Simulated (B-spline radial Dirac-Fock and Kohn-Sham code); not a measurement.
# L-shell conversion coefficients of Fr against transition energy

Level of theory: a Dirac-Hartree-Slater potential of the neutral atom with a Latter tail (no hole, which puts coefficients of high multipoles low close above an edge), finite nucleus with surface currents; a radial B-spline solver. Subshells within 1 keV of threshold and pair formation are left out.

```tsv
energy (keV)	E1	E3	E4	E5	M1	M5
20	5.82	1.77e+06	3.58e+07	3.24e+08	248	2.32e+10
28.6	2.30	224000	5.72e+06	9.38e+07	85.9	1.77e+09
34.3	1.43	78100	1.99e+06	3.47e+07	50.1	4.43e+08
38.1	1.08	42500	1.06e+06	1.86e+07	36.7	1.97e+08
41.5	0.861	25900	628000	1.10e+07	28.5	1.02e+08
50	0.524	8860	199000	3.31e+06	16.5	2.39e+07
51.7	0.479	7310	161000	2.66e+06	14.9	1.84e+07
62.5	0.288	2470	49100	750000	8.55	4.24e+06
64.9	0.261	1990	38800	581000	7.66	3.17e+06
84.1	0.131	456	7570	98700	3.59	436000
100	0.0823	173	2550	29900	2.17	118000
101	0.0802	163	2390	27900	2.11	110000
140	0.0340	26.9	313	2950	0.825	9980
158	0.0248	14.0	149	1300	0.584	4210
200	0.0136	4.02	36.0	266	0.299	818
276	0.00615	0.784	5.52	32.7	0.121	97.4
308	0.00474	0.460	2.98	16.4	0.0896	48.8
500	0.00160	0.0530	0.238	0.943	0.0239	2.87
578	0.00118	0.0297	0.120	0.432	0.0162	1.32
699	0.000807	0.0147	0.0516	0.164	0.00975	0.506
1000	0.000409	0.00459	0.0126	0.0322	0.00378	0.0979
1050	0.000374	0.00398	0.0106	0.0263	0.00333	0.0796
1310	0.000252	0.00215	0.00506	0.0111	0.00186	0.0325
1450	0.000211	0.00165	0.00370	0.00772	0.00143	0.0221
1820	0.000143	0.000946	0.00192	0.00363	0.000784	0.00981
1980	0.000124	0.000777	0.00153	0.00279	0.000628	0.00738
2000	0.000122	0.000760	0.00149	0.00271	0.000612	0.00714
```

Question: How fast do they fall between 1820 and 2000 keV?

Answer: As powers of the energy: E1 E^-1.68, E3 E^-2.33, E4 E^-2.70, E5 E^-3.09, M1 E^-2.63, M5 E^-3.37. Within one type (E or M) the higher multipoles fall faster.

Values without a named source are computed, but for edge energies of neutral atoms, which are taken from tables.
